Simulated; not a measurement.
A set of 12 reactions (hydrolysis), with CCSD(T)/CBS values in kJ/mol:

| reaction | ΔE |
| --- | --- |
| `[CH3][Al]([CH3])[SeH]` + H₂O → `[CH3][Al]([CH3])[OH]` + H₂Se | -7.0 |
| `CO[Si]Cl` + H₂O → `O[Si]Cl` + CH₃OH | 8.9 |
| `N=C(Br)I` + H₂O → `N=C(O)Br` + HI | 6.4 |
| `CB(N)O[SiH3]` + H₂O → `NB(O)O[SiH3]` + CH₄ | -110.2 |
| `[OH][Ga]([F])[O][SiH3]` + H₂O → `[OH][Ga]([OH])[F]` + `O[SiH3]` | 16.6 |
| `NC1(F)CC1` + H₂O → `OC1(F)CC1` + NH₃ | 20.8 |
| `CNCSS` + H₂O → `CNCO` + `SS` | 52.4 |
| `[SH][GaH][Cl]` + H₂O → `[OH][GaH][SH]` + HCl | 61.8 |
| `B[SiH2]Br` + H₂O → `B[SiH2]O` + HBr | 16.8 |
| `S=C[SiH2][SeH]` + H₂O → `O[SiH2][SeH]` + `C=S` | -90.2 |
| `OC(F)[SiH2]S` + H₂O → `O[SiH2]S` + `OCF` | -117.3 |
| `CBC=S` + H₂O → `CBO` + `C=S` | -119.5 |

Computed with an electronic-structure code on PBE0-D4/def2-TZVP structures; ΔE is electronic, products minus reactants. CCSD(T)/CBS is the MP2 limit (def2-TZVPP, def2-QZVPP) plus CCSD(T) − MP2 in def2-TZVPP, frozen cores. This one scheme is used for every species. Functionals use def2-TZVPP. B3LYP here is the variant with VWN-RPA as its local correlation; programs differ in this. def2 core potentials past Kr. For Br, Ga, I, Se outer-core shells are correlated without core-valence functions, which leaves a few kJ/mol of doubt a bond. Scalar relativity is left out up to krypton. Each species was taken in one conformer, which may not be the lowest.

(1) Give the mean, mean absolute and largest difference (level minus CCSD(T)/CBS, kJ/mol) for: PBE-D4, PBE0-D4, B3LYP-D4, ωB97M-V, B2PLYP, PBE, r2SCAN, B3LYP, SCS-MP2/def2-TZVPP, CCSD/def2-TZVPP, HF/def2-QZVPP, MP2/def2-QZVPP, HF/CBS(def2), CCSD/CBS(def2). (Best estimate.)

The largest T1 diagnostic in the set is 0.019, for `CBC=S` (customary mark 0.02).

CCSD(T)/CBS is a level of theory with its own doubt, and the functionals carry their triple-zeta basis error, so these figures describe this set and don't rank the functionals.

Results:

(1) Computed: 
| level | mean | mean absolute | largest |
| --- | --- | --- | --- |
| PBE-D4 | 1.6 | 5.5 | 14.7 |
| PBE0-D4 | 0.0 | 4.7 | -15.6 |
| B3LYP-D4 | -4.3 | 4.3 | -9.8 |
| ωB97M-V | -5.9 | 6.0 | -20.1 |
| B2PLYP | -7.8 | 7.8 | -11.6 |
| PBE | -2.2 | 5.8 | -11.7 |
| r2SCAN | -4.9 | 5.9 | -15.4 |
| B3LYP | -10.5 | 10.5 | -17.6 |
| SCS-MP2/def2-TZVPP | -5.6 | 5.6 | -11.0 |
| CCSD/def2-TZVPP | -7.2 | 7.2 | -16.2 |
| HF/def2-QZVPP | -18.2 | 19.9 | -39.0 |
| MP2/def2-QZVPP | 1.6 | 2.7 | 8.8 |
| HF/CBS(def2) | -18.2 | 19.9 | -38.8 |
| CCSD/CBS(def2) | -2.6 | 2.8 | -6.1 |

Wall times of runs on species here (2 to 13 atoms): PBE-D4/def2-TZVPP single point (36 runs), 0.25 to 16 s each on 2 to 4 threads; B3LYP-D4/def2-TZVPP single point (36 runs), 0.25 to 10 s each on 2 to 4 threads; CCSD(T)/def2-QZVPP single point (12 runs), 0.95 to 87 s each on 2 threads, plus one NVIDIA H100 GPU for one of the runs; wB97M-V/def2-TZVPP single point (36 runs), 0.55 to 25 s each on 2 to 4 threads; PBE0-D4/def2-TZVP relaxation (36 runs), 0.65 s to 2.6 min each on 2 to 4 threads; PBE0-D4/def2-TZVP vibrational analysis (31 runs), 0.8 s to 4.7 min each on 2 to 4 threads. They ran on various AMD EPYC, Arm Neoverse and Intel Xeon processors (where recorded). Some hosts and some GPUs were shared, so the times are rough. The program was a development build.
